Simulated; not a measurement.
`CC[SiH2]PO` + ethanol → diethyl ether + `OP[SiH3]`  (substitution at a C–Si bond)

Calculated with an electronic-structure code (gas phase, PBE0-D4/def2-TZVP geometries, no zero-point term in ΔE). CCSD(T)/CBS adds triple-zeta CCSD(T) − MP2 to the extrapolated MP2 energy (def2 sets, frozen cores). DFT in def2-TZVPP. B3LYP here is the variant with VWN-RPA as its local correlation; programs differ in this. Each species was taken in one conformer, which may not be the lowest.

```csv
level,ΔE (eV)
B3LYP,0.57
CCSD(T)/def2-TZVPP,0.65
SCS-MP2/def2-QZVPP,0.67
MP2/CBS(def2),0.76
```

Q: What does CCSD(T)/CBS give? (Estimate.)

A: Computed: +0.69 eV. The listed levels differ from it by -0.12, -0.04, -0.02, 0.07 eV.

Largest T1 diagnostic among the species: 0.013.

In def2-TZVPP, CCSD(T) changes the Hartree–Fock value by +0.15 eV (the triples alone add +0.01 eV) and MP2 changes it by +0.22 eV. The D4 term adds +0.06 eV with B3LYP and +0.03 eV with PBE0; it sums over pairs of atoms, weighted by their polarisabilities, and B3LYP, whose exchange is more repulsive, gets the larger term.

CCSD(T)/CBS has its own doubt, a few kJ/mol and more with outer-core shells, so smaller differences from it don't rank the levels.

Wall times of runs on species here (8 to 15 atoms): PBE0-D4/def2-TZVPP single point (4 runs), 1.8 to 3.4 s each; CCSD(T)/def2-TZVPP single point (4 runs), 21 s to 11 min each. They ran on 2 to 4 threads of various Arm Neoverse and Intel Xeon processors (where recorded). Some hosts were shared with other jobs. The program was a development build.
